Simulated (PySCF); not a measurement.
Geometry:
```json
{"atom": "Hf1", "x (Å)": "0.003", "y (Å)": "-0.022", "z (Å)": "0.042"}
{"atom": "O2", "x (Å)": "0.756", "y (Å)": "1.644", "z (Å)": "0.662"}
{"atom": "C3", "x (Å)": "1.323", "y (Å)": "2.804", "z (Å)": "1.152"}
{"atom": "O4", "x (Å)": "1.422", "y (Å)": "-1.289", "z (Å)": "-0.278"}
{"atom": "C5", "x (Å)": "2.474", "y (Å)": "-2.174", "z (Å)": "-0.413"}
{"atom": "O6", "x (Å)": "-1.213", "y (Å)": "-0.726", "z (Å)": "1.366"}
{"atom": "C7", "x (Å)": "-2.052", "y (Å)": "-1.226", "z (Å)": "2.343"}
{"atom": "O8", "x (Å)": "-0.970", "y (Å)": "0.298", "z (Å)": "-1.641"}
{"atom": "Si9", "x (Å)": "-1.770", "y (Å)": "0.600", "z (Å)": "-3.052"}
{"atom": "H10", "x (Å)": "0.877", "y (Å)": "3.091", "z (Å)": "2.121"}
{"atom": "H11", "x (Å)": "2.411", "y (Å)": "2.685", "z (Å)": "1.304"}
{"atom": "H12", "x (Å)": "1.173", "y (Å)": "3.646", "z (Å)": "0.452"}
{"atom": "H13", "x (Å)": "2.708", "y (Å)": "-2.352", "z (Å)": "-1.478"}
{"atom": "H14", "x (Å)": "2.238", "y (Å)": "-3.150", "z (Å)": "0.047"}
{"atom": "H15", "x (Å)": "3.389", "y (Å)": "-1.787", "z (Å)": "0.071"}
{"atom": "H16", "x (Å)": "-2.938", "y (Å)": "-1.712", "z (Å)": "1.896"}
{"atom": "H17", "x (Å)": "-1.536", "y (Å)": "-1.979", "z (Å)": "2.966"}
{"atom": "H18", "x (Å)": "-2.410", "y (Å)": "-0.424", "z (Å)": "3.013"}
{"atom": "H19", "x (Å)": "-2.284", "y (Å)": "2.005", "z (Å)": "-3.073"}
{"atom": "H20", "x (Å)": "-0.857", "y (Å)": "0.414", "z (Å)": "-4.223"}
{"atom": "H21", "x (Å)": "-2.931", "y (Å)": "-0.331", "z (Å)": "-3.207"}
```

Geometry: PBE0-D3(BJ)/def2-SVP; GIAO shifts from PySCF, gas phase, scalar relativity only through the core potential, averaged over equivalent atoms.

At PBE0/pcSseg-1 (def2-TZVP on Hf) (243 basis functions, 74 s wall time on 1 thread of an Arm Neoverse V2, shared host):
```tsv
atoms	δ (ppm)
O8	150.0
O2/O4/O6	144.3
C3/C5/C7	59.9
Si9	-41.3
H19/H20/H21	4.95
H10/H11/H12/H13/H14/H15/H16/H17/H18	3.94
```

References, each an isolated molecule treated in the same way: ¹⁷O (σref 334.56) vs H2O; ¹³C (σref 184.41), ²⁹Si (σref 351.99), ¹H (σref 31.27) vs TMS.

Question: What do these become at wB97X-D/pcSseg-1 (def2-TZVP on Hf)?

Answer: 
| atoms | δ at wB97X-D/pcSseg-1 (def2-TZVP on Hf) | change |
| --- | --- | --- |
| O8 | 140.7 | -9.3 |
| O2/O4/O6 | 132.6 | -11.7 |
| C3/C5/C7 | 59.2 | -0.7 |
| Si9 | -41.9 | -0.6 |
| H19/H20/H21 | 4.84 | -0.11 |
| H10/H11/H12/H13/H14/H15/H16/H17/H18 | 3.86 | -0.08 |

Scale: ¹⁷O (333.19 ppm) against H2O; ¹³C (184.54 ppm) and ²⁹Si (352.93 ppm) and ¹H (31.38 ppm) vs TMS (reference shieldings calculated alike).

The largest change is at O2/O4/O6 (oxygen bonded to C, Hf). Cost: 243 basis functions, 68 s wall time on 1 thread of an Arm Neoverse V2, shared host.

Hf is described by an effective core potential, so it has no shielding of its own here; spin–orbit effects on the atoms bonded to it, which can be large, are absent, and the values of these neighbours are rough. Experimental scales use liquid or dissolved standards, which lie at an offset from isolated H2O (liquid H2O: subtract about 36 ppm).
